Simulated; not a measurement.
Values are calculated unless marked as measured or tabulated.
Sn, configuration [Kr] 4d10 5s2 5p2. Level of theory: Dirac Kohn-Sham, AM05, spin-unpolarised, spherical densities, finite nucleus; open shells fill j = l - 1/2 first; Fermi nuclear charge, rms radius 4.6519 fm (a radial shooting solver on a logarithmic mesh with Libxc functionals).

Normalised radial functions P(r) = r R(r) (large component), r in bohr:

r,4d5/2,5s1/2
0.002439,0.0000,0.0373
0.003279,0.0000,0.0470
0.004409,0.0001,0.0581
0.005927,0.0003,0.0702
0.007969,0.0006,0.0819
0.01071,0.0015,0.0910
0.0144,0.0034,0.0935
0.01937,0.0075,0.0841
0.02625,0.0167,0.0556
0.03529,0.0349,0.0059
0.04744,0.0699,-0.0612
0.06379,0.1317,-0.1265
0.08576,0.2294,-0.1529
0.1153,0.3597,-0.0998
0.155,0.4893,0.0387
0.2084,0.5411,0.1898
0.2802,0.4139,0.2154
0.3767,0.0549,0.0319
0.5065,-0.4530,-0.2469
0.681,-0.8861,-0.3461
0.9156,-1.0280,-0.1018
1.231,-0.8610,0.3368
1.655,-0.5492,0.6667
2.225,-0.2686,0.7168
2.992,-0.0973,0.5317
4.022,-0.0241,0.2778
5.407,-0.0036,0.0982
7.27,-0.0003,0.0217
9.775,0.0000,0.0027

4d5/2: eigenvalue -25.021 eV, 1 radial node at r = 0.390 bohr, <r> = 1.11 bohr, 90 % of the charge inside 1.73 bohr. 5s1/2: eigenvalue -10.320 eV, 4 radial nodes at r = 0.0363, 0.144, 0.390, 0.985 bohr, <r> = 2.40 bohr, 90 % of the charge inside 3.57 bohr.

The run behind this took 0.16 s of wall time on one thread (processor not recorded).
